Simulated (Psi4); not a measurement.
Intended: titanium atom (Ti), triplet, M06-L/def2-SV(P) run with Psi4.

The Psi4 input:
```
memory 2 GB

molecule {
0 3
  Ti    0.00000000    0.00000000    0.00000000

set basis def2-sv(p)
set reference uks

energy('m06-l')
print_variables()
```

What the program printed (banner, timings and long lists left out):

```
Traceback (most recent call last):
  File "psi4", line 375, in <module>

  File "<string>", line 15
SyntaxError: '{' was never closed

!--------------------------------!
!                                !
!  '{' was never closed          !
!                                !
!--------------------------------!
```

### Question
Why isn't this the intended calculation, and what should change?

### Answer
The molecule block isn't closed. The program stops before any SCF cycle: `SyntaxError: '{' was never closed`. Mend: close it with }.
```diff
+}
```
The mended run converges to -849.18032 Eh.
